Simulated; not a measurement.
A set of 12 reactions (group exchange), with CCSD(T)/CBS values in kJ/mol:

```
                                                                    reaction      ΔE
                      `CC(Cl)CCCl` + `N[SiH2]F` → `N[SiH](F)CCl` + `CC(C)Cl`   -28.8
          `[AlH2][S][AlH][SiH3]` + `CF` → `F[CH2][AlH][SiH3]` + `[AlH2][SH]`   157.5
                       `CB(C)CO` + `C#CC(F)(F)F` → `C#CB(C)C` + `OCC(F)(F)F`   -90.4
                   `O[SiH](I)[SiH2]F` + `O=CF` → `O[SiH](F)I` + `O=C[SiH2]F`  -136.2
            `[OH][Ga]([F])[SH]` + `COC(N)N` → `C[O][Ga]([F])[SH]` + `NC(N)O`    21.1
                                  `COC(F)[TeH]` + `CCl` → `COC(F)CCl` + H₂Te   -30.4
`[CH3][Al]([NH2])[CH]=O` + `BrC(Br)Br` → `CC(Br)(Br)Br` + `[NH2][AlH][CH]=O`    25.8
                         `O=C(Cl)C(F)(F)F` + `C=C` → `C=CC(=O)Cl` + `FC(F)F`   -56.0
                    `O[B]([AlH2])CCl` + `CCCl` → `CC(Cl)CCl` + `O[BH][AlH2]`    52.6
                       `CC(C)(C)C[SiH3]` + `CBN` → `CB(N)C[SiH3]` + `CC(C)C`   -52.6
                           `NB(O)[TeH]` + `CC(C)N` → `NB(N)O` + `CC(C)[TeH]`   -73.8
                                `CB[S][GeH3]` + `BF` → `CBBF` + `[SH][GeH3]`   123.6
```

Computed with an electronic-structure code on PBE0-D4/def2-TZVP structures; ΔE is electronic, products minus reactants. CCSD(T)/CBS adds triple-zeta CCSD(T) − MP2 to the extrapolated MP2 energy (def2 sets, frozen cores). This one scheme is used for every species. DFT in def2-TZVPP. B3LYP here is the variant with VWN-RPA as its local correlation; programs differ in this. Elements past krypton have def2 core potentials. For Br, Ga, Ge, I, Te outer-core shells are correlated without core-valence functions, which leaves a few kJ/mol of doubt a bond. Scalar relativity is left out up to krypton. Each species was taken in one conformer, which may not be the lowest. Close contacts that the SMILES don't draw, and that count in the energies: H···Al 2.01 Å in `[AlH2][S][AlH][SiH3]`; Cl···Al 2.60 Å in `O[B]([AlH2])CCl`.

Q: Give the mean, mean absolute and largest difference (level minus CCSD(T)/CBS, kJ/mol) for: PBE-D4, r2SCAN-D4, PBE0-D4, B3LYP-D4, ωB97X-V, ωB97M-V, B2PLYP, PBE, PBE0, MP2/def2-TZVPP, HF/def2-QZVPP, SCS-MP2/def2-QZVPP, HF/CBS(def2), MP2/CBS(def2). (Estimate.)

A: The calculation gave: 
```json
{"level": "PBE-D4", "mean": "4.8", "mean absolute": "7.7", "largest": "35.1"}
{"level": "r2SCAN-D4", "mean": "2.3", "mean absolute": "4.8", "largest": "17.1"}
{"level": "PBE0-D4", "mean": "3.3", "mean absolute": "6.4", "largest": "27.6"}
{"level": "B3LYP-D4", "mean": "-0.2", "mean absolute": "4.6", "largest": "13.0"}
{"level": "ωB97X-V", "mean": "0.8", "mean absolute": "4.8", "largest": "14.6"}
{"level": "ωB97M-V", "mean": "0.8", "mean absolute": "3.9", "largest": "6.4"}
{"level": "B2PLYP", "mean": "-1.3", "mean absolute": "3.5", "largest": "-12.4"}
{"level": "PBE", "mean": "3.5", "mean absolute": "9.4", "largest": "32.1"}
{"level": "PBE0", "mean": "2.1", "mean absolute": "7.1", "largest": "24.6"}
{"level": "MP2/def2-TZVPP", "mean": "0.8", "mean absolute": "3.6", "largest": "11.7"}
{"level": "HF/def2-QZVPP", "mean": "-7.4", "mean absolute": "9.6", "largest": "-22.3"}
{"level": "SCS-MP2/def2-QZVPP", "mean": "-1.2", "mean absolute": "2.6", "largest": "-7.0"}
{"level": "HF/CBS(def2)", "mean": "-7.4", "mean absolute": "9.7", "largest": "-22.3"}
{"level": "MP2/CBS(def2)", "mean": "0.3", "mean absolute": "4.2", "largest": "10.6"}
```

The largest T1 diagnostic in the set is 0.016, for `O=CF` (customary mark 0.02).

CCSD(T)/CBS is a level of theory with its own doubt, and the functionals carry their triple-zeta basis error, so these figures describe this set and don't rank the functionals.

Wall times of runs on species here (3 to 20 atoms): PBE-D4/def2-TZVPP single point (48 runs), 0.3 to 9.5 s each on 2 to 4 threads, plus one NVIDIA H100 GPU for 2 of the runs; B3LYP-D4/def2-TZVPP single point (48 runs), 0.35 to 22 s each on 2 to 4 threads, plus one NVIDIA H100 GPU for 2 of the runs; wB97X-V/def2-TZVPP single point (48 runs), 0.75 to 26 s each on 2 to 4 threads, plus one NVIDIA H100 GPU for 2 of the runs; CCSD(T)/def2-QZVPP single point (9 runs), 3 to 59 s each on 2 to 4 threads, plus one NVIDIA H100 GPU for 2 of the runs; PBE0-D4/def2-TZVP relaxation (48 runs), 1.4 s to 2.3 min each on 2 to 4 threads, plus one NVIDIA H100 GPU for 5 of the runs; PBE0-D4/def2-TZVP vibrational analysis (38 runs), 1.5 s to 4.4 min each on 2 to 4 threads, plus one NVIDIA H100 GPU for 4 of the runs. They ran on various AMD EPYC, Arm Neoverse and Intel Xeon processors (where recorded). Some hosts and some GPUs were shared with other jobs. The program was a development build.
